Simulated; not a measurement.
Valence configurations of Np II (all share [Rn]). Calculated with a radial shooting solver on a logarithmic mesh with Libxc functionals: Dirac Kohn-Sham, PBEsol, spin-unpolarised, spherical densities, point nucleus; open shells fill j = l - 1/2 first. Order these by energy: 5f4 6d1 7s1; 5f5 7s1; 5f3 6d1 7s2; 5f4 6d2; 5f4 6d1 7p1; 5f4 7s1 7p1; 5f5 6d1; 5f4 7s2; 5f3 6d1 7p2; 5f3 6d1 7s1 7p1.

Answer. From the lowest, in eV above it: 5f5 7s1 0.000; 5f4 7s2 0.197; 5f4 6d1 7s1 1.290; 5f5 6d1 1.731; 5f4 6d2 2.628; 5f4 7s1 7p1 3.727; 5f3 6d1 7s2 4.133; 5f4 6d1 7p1 4.653; 5f3 6d1 7s1 7p1 7.890; 5f3 6d1 7p2 11.696. NIST lists [Rn] 5f4 6d1 7s1 as the ground configuration; this level of theory puts 5f5 7s1 lower, by 1.290 eV. The energies are those of spherical spin-averaged densities, not of single terms.

Cost: 10 timed runs behind this needed 0.21 to 0.24 s of wall time each (median 0.23 s), on one thread (processor not recorded).
